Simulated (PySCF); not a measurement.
Method: PBE-D3(BJ)/def2-TZVP // PBE-D3(BJ)/def2-SVP run with PySCF. Gas-phase values, no solvent. One relaxed conformer stands for a flexible species; it need not be the lowest. Excitations are Tamm–Dancoff values on a coarser integration grid. The basis has no diffuse functions, so Rydberg states are missing or too high.

Reference species (SMILES): `Bc1ccc2nc(B)ccc2c1` (neutral, multiplicity 1).

```json
{
  "HOMO": "-6.09 eV",
  "T1 excitation (TDA)": "2.03 eV"
}
```

Changed species: `Bc1ccc2c(B)cccc2n1`.

What does the change do to the HOMO and T1 excitation (TDA)?

the HOMO goes up by 0.08 eV, to -6.01 eV; the T1 excitation (TDA) increases by 0.14 eV, to 2.17 eV.
